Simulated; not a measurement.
Db I, configuration [Rn] 5f14 6d4 7s1 (not the ground configuration). Method: scalar-relativistic Kohn-Sham, SCAN, spin-polarised, spherical densities, finite nucleus; open shells are filled with parallel spins first (spin-orbit coupling, left out, can overturn this in heavy ions); meta-GGA in the generalised Kohn-Sham scheme; Fermi nuclear charge, rms radius 5.96 fm (estimated from 0.836 A^(1/3) + 0.57 fm); computed with a radial shooting solver on a logarithmic mesh with Libxc functionals.

Unscreened Slater integrals over Kohn-Sham orbitals (cm^-1). They are taken over the spin-up orbitals.

| integral | value |
|---|---|
| F0(6d,6d) | 77913 |
| F2(6d,6d) | 39244 |
| F4(6d,6d) | 25399 |
| F0(6d,7s) | 68576 |
| G2(6d,7s) | 28151 |
| F0(6d,5f) | 101680 |
| F2(6d,5f) | 26233 |
| F4(6d,5f) | 12563 |
| G1(6d,5f) | 11100 |
| G3(6d,5f) | 8762.8 |
| G5(6d,5f) | 6723.7 |
| F0(6d,6p) | 95900 |
| F2(6d,6p) | 41687 |
| G1(6d,6p) | 43753 |
| G3(6d,6p) | 27083 |
| F0(7s,7s) | 63310 |
| F0(7s,5f) | 81234 |
| G3(7s,5f) | 3436.7 |
| F0(7s,6p) | 78051 |
| G1(7s,6p) | 8310.6 |
| F0(5f,5f) | 220710 |
| F2(5f,5f) | 110210 |
| F4(5f,5f) | 72456 |
| F6(5f,5f) | 53425 |
| F0(5f,6p) | 160720 |
| F2(5f,6p) | 66234 |
| G2(5f,6p) | 37828 |
| G4(5f,6p) | 28624 |
| F0(6p,6p) | 137980 |
| F2(6p,6p) | 75448 |

Derived for the open shells (J is the average intra-shell exchange parameter used in DFT+U). 6d: Racah B = F2/49 - 5 F4/441 = 512.9 cm^-1, C = 35 F4/441 = 2016 cm^-1, C/B = 3.93, F4/F2 = 0.647, J = (F2 + F4)/14 = 4617 cm^-1.

The run behind this needed 0.31 s of wall time on one thread (processor not recorded).
